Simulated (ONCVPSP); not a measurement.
## PBEsol ONCV dataset for Sm (Z = 62), scalar-relativistic all-electron reference.

The input file (ONCVPSP 4.0.1):

```
# ATOM AND REFERENCE CONFIGURATION
# atsym  z   nc   nv     iexc    psfile
  Sm 62.00   10    4  -116133      upf
#
#   n    l    f
    1    0    2.00
    2    0    2.00
    2    1    6.00
    3    0    2.00
    3    1    6.00
    3    2   10.00
    4    0    2.00
    4    1    6.00
    4    2   10.00
    4    3    5.00
    5    0    2.00
    5    1    6.00
    5    2    1.00
    6    0    2.00
#
# PSEUDOPOTENTIAL AND OPTIMIZATION
# lmax
    2
#
#   l,   rc,      ep,       ncon, nbas, qcut
    0    1.85    0.00    5    9    8.10
    1    2.05    0.00    4    7    7.50
    2    3.20    0.00    4    8    4.10
#
# LOCAL POTENTIAL
# lloc, lpopt,  rc(5),   dvloc0
    4    5    1.15   -1.00
#
# VANDERBILT-KLEINMAN-BYLANDER PROJECTORs
# l, nproj, debl
    0    2    3.10
    1    2    2.20
    2    2    1.10
#
# MODEL CORE CHARGE
# icmod, fcfact, rcfact
    3    2.25    1.55
#
# LOG DERIVATIVE ANALYSIS
# epsh1, epsh2, depsh
   -3.00    5.00    0.02
#
# OUTPUT GRID
# rlmax, drl
    6.00    0.01
#
# TEST CONFIGURATIONS
# ncnf
    4
# nvcnf
#   n    l    f
    4
    5    0    2.00
    5    1    6.00
    5    2    1.00
    6    0    1.00
#
    4
    5    0    2.00
    5    1    6.00
    5    2    1.00
    6    0    0.00
#
    4
    5    0    2.00
    5    1    6.00
    5    2    0.00
    6    0    0.00
#
    4
    5    0    2.00
    5    1    5.00
    5    2    1.00
    6    0    2.00
#
```

Command:

```bash
oncvpsp.x < Sm.dat > Sm.out
```

The program printed (shortened: citation, most of the input echo, consistency checks and plot data are left out):

```
ONCVPSP  (Optimized Norm-Conservinng Vanderbilt PSeudopotential)
scalar-relativistic version 4.0.1

#   n    l    f        energy (Ha)
    1    0    2.00    -1.7149564E+03
    2    0    2.00    -2.8045968E+02
    2    1    6.00    -2.5022758E+02
    3    0    2.00    -6.1662092E+01
    3    1    6.00    -5.2213229E+01
    3    2   10.00    -3.9415281E+01
    4    0    2.00    -1.2449074E+01
    4    1    6.00    -9.3382173E+00
    4    2   10.00    -4.9734848E+00
    4    3    5.00    -2.9391816E-01
    5    0    2.00    -1.7176812E+00
    5    1    6.00    -9.5562711E-01
    5    2    1.00    -1.0147485E-01
    6    0    2.00    -1.4769066E-01

Reference configufation results
  iterations    31
  all-electron total energy (Ha)   -1.04234258D+04

Begin loop to  construct optimized pseudo wave functions
and semi-local pseudopoentials for all angular momenta

Calculating optimized projector #   1

 for l=   0

    Fraction of norm inside rc  0.851940
    Optimizing pswf for qcut=   8.10 a_B^-1,  ecut=  32.79 Ha
    Residual kinetic energy error=  2.98D-07 Ha
 ERROR pspot:  first pseudo wave function has node,          program will stop
 ERROR pspot: try changing psp parameters for this l
```

The run stopped because the optimised pseudo-wave of the first projector has a node, so the radial equation cannot be inverted for a potential.

The run took about 0.21 s on one core of a shared server CPU.
